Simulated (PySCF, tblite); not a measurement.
Isomers of C5H9FSi2. Computed values, GFN2-xTB/tblite, gas phase, harmonic and unscaled. This tight-binding method is rough: wavenumbers can miss measured ones by several per cent, in bad cases by 10 to 20. Modes of hydrogen on silicon can be 10 to 20 % off. One conformer each.

Electronic energies: PBE0/pcSseg-1 single points on the GFN2-xTB geometries (PySCF, gas phase).

```csv
SMILES,"electronic energy, lowest = 0 (kcal/mol)"
CC1=C[SiH2]C=C[Si@@H]1F,0.0
CC#C[Si@H]1C[Si@@H](F)C1,5.7
C#C[C@@H]1CC[SiH2][Si@H]1F,27.6
C=C[Si@@H]1[SiH2]C(F)=C1C,56.4
```

Question: How do GFN2-xTB zero-point energies change the relative energies?

Answer: 
```tsv
SMILES	ZPE (kcal/mol)	of it from modes above 1550 cm⁻¹	electronic (kcal/mol)	with ZPE, lowest = 0 (kcal/mol)	lowest mode (cm⁻¹)	rings
CC1=C[SiH2]C=C[Si@@H]1F	74.2	39.9	0.0	0.0	35	1
CC#C[Si@H]1C[Si@@H](F)C1	74.6	39.9	5.7	6.1	15i	1
C#C[C@@H]1CC[SiH2][Si@H]1F	74.5	38.9	27.6	27.9	52	1
C=C[Si@@H]1[SiH2]C(F)=C1C	73.1	40.1	56.4	55.2	52	1
```

The zero-point energies span 1.5 kcal/mol, from `C=C[Si@@H]1[SiH2]C(F)=C1C` to `CC#C[Si@H]1C[Si@@H](F)C1`. Slightly imaginary modes are left out of the zero-point energy: `CC#C[Si@H]1C[Si@@H](F)C1` 15.3i cm⁻¹. The order is unchanged.

Question: And how do the electronic energies of GFN2-xTB itself compare?

Answer: `CC1=C[SiH2]C=C[Si@@H]1F` 0.0; `CC#C[Si@H]1C[Si@@H](F)C1` 17.7; `C#C[C@@H]1CC[SiH2][Si@H]1F` 7.5; `C=C[Si@@H]1[SiH2]C(F)=C1C` 62.3 kcal/mol, lowest = 0. Against the energies above, taken from the same isomer `CC1=C[SiH2]C=C[Si@@H]1F`, the largest difference is 20.1 kcal/mol.

Question: What do entropy and thermal enthalpy add at 298.15 K and 1 bar (rigid rotor, harmonic oscillator, one conformer each)?

Answer: 
```tsv
SMILES	point group	symmetry number	S (cal/(mol K))	H − H(0) (kcal/mol)	ZPE + H − H(0) − TS (kcal/mol)
CC1=C[SiH2]C=C[Si@@H]1F	C1	1	98.8	7.05	51.8
C#C[C@@H]1CC[SiH2][Si@H]1F	C1	1	98.6	7.08	52.2
C=C[Si@@H]1[SiH2]C(F)=C1C	C1	1	103.9	7.70	49.8
```

Not tabulated: `CC#C[Si@H]1C[Si@@H](F)C1` (lowest mode only 15i cm⁻¹).

Wall times with 17 atoms in the input: PBE0/pcSseg-1 NMR shielding in PySCF (4 runs), 33 s to 2.1 min each. They ran on one thread of various Arm Neoverse and Intel Xeon processors. The times give a sense of scale. The hosts were shared, so the times are rough.
